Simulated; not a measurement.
The berkelium ion Bk72+, configuration [Ar] 3d7 (the NIST ground configuration). All-electron calculation, non-relativistic Kohn-Sham, LDA (Slater exchange, Perdew-Wang correlation), spin-unpolarised, spherical densities, point nucleus; relativity is left out, which matters for an element this heavy. Program: a radial shooting solver on a logarithmic mesh with Libxc functionals.

Unscreened Slater integrals over Kohn-Sham orbitals (cm^-1).

| integral | value |
|---|---|
| F0(3d,3d) | 1576400 |
| F2(3d,3d) | 819710 |
| F4(3d,3d) | 531410 |
| F0(3d,3p) | 1430900 |
| F2(3d,3p) | 681330 |
| G1(3d,3p) | 692900 |
| G3(3d,3p) | 472730 |
| F0(3d,3s) | 1377500 |
| G2(3d,3s) | 484580 |
| F0(3d,2p) | 1980600 |
| F2(3d,2p) | 636170 |
| G1(3d,2p) | 611910 |
| G3(3d,2p) | 354690 |
| F0(3p,3p) | 1346700 |
| F2(3p,3p) | 678550 |
| F0(3p,3s) | 1302800 |
| G1(3p,3s) | 826240 |
| F0(3p,2p) | 1775100 |
| F2(3p,2p) | 459440 |
| G0(3p,2p) | 177990 |
| G2(3p,2p) | 199000 |
| F0(3s,3s) | 1267500 |
| F0(3s,2p) | 1662200 |
| G1(3s,2p) | 171180 |
| F0(2p,2p) | 3656900 |
| F2(2p,2p) | 1756800 |

Derived for the open shells (J is the average intra-shell exchange parameter used in DFT+U). 3d: Racah B = F2/49 - 5 F4/441 = 10700 cm^-1, C = 35 F4/441 = 42180 cm^-1, C/B = 3.94, F4/F2 = 0.648, J = (F2 + F4)/14 = 96510 cm^-1.

Run time: the calculation behind this took 0.06 s of wall time on one thread (processor not recorded).
